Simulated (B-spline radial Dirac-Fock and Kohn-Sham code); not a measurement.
# Ionisation of each subshell: Cm⁶⁹⁺

System: Cm⁶⁹⁺, configuration 1s2 2s2 2p6 3s2 3p6 3d9; nuclear rms radius 5.8153 fm (A = 247).

Method: ΔSCF Dirac-Fock with Breit, self-energy and vacuum polarisation, finite nucleus, configuration average. Computed with a radial finite-basis atomic code. Correlation and solid-state effects are left out. Energies are counted from the vacuum level.

All terms are in eV, carry their sign (relaxation lowers the binding energy) and add up to the binding energy; ⟨r⟩ is the mean radius of the orbital in the initial state.

| subshell | −ε (Koopmans) | relaxation | Gaunt | retardation | QED | binding energy | ⟨r⟩ (bohr) |
| --- | --- | --- | --- | --- | --- | --- | --- |
| 1s | 134029.2 | -58.19 | -612.13 | 58.47 | -299.04 | 133118.3 | 0.013 |
| 2s | 29421.0 | -19.79 | -77.85 | 6.13 | -51.45 | 29278.0 | 0.053 |
| 2p1/2 | 28578.9 | -24.80 | -129.59 | 11.64 | -5.46 | 28430.7 | 0.042 |
| 2p3/2 | 23800.1 | -19.15 | -80.51 | 19.48 | -7.29 | 23712.6 | 0.053 |
| 3s | 10789.9 | -3.03 | -18.37 | 1.67 | -12.86 | 10757.3 | 0.135 |
| 3p1/2 | 10422.4 | -3.84 | -29.37 | 2.40 | -1.93 | 10389.7 | 0.126 |
| 3p3/2 | 9234.0 | -2.69 | -18.24 | 4.62 | -2.31 | 9215.4 | 0.143 |
| 3d | 8557.8 | -3.76 | -11.78 | 1.68 | 0.21 | 8544.2 | 0.128 |

For the deepest level, K (1s), the Breit terms make up -0.416 % of the binding energy, QED -0.225 % and orbital relaxation -0.044 %.

Spin-orbit splittings: 2p 4718.0 eV, 3p 1174.3 eV.

Going to the tabulated ground configuration of the next ion removes an electron from M4,5 (3d), computed at 8544.2 eV. NIST lists 8440 ± 50 eV as the ionisation energy of this species (theoretical), -104.20 eV from the computed value. Where a p, d or f shell is open in either ion the computed value averages over both j values and all terms, while the table refers to the lowest levels; that difference holds spin-orbit splitting (largest in heavy or highly charged ions), term energies where several electrons share open shells, and correlation, and it can reach 10 % or more.
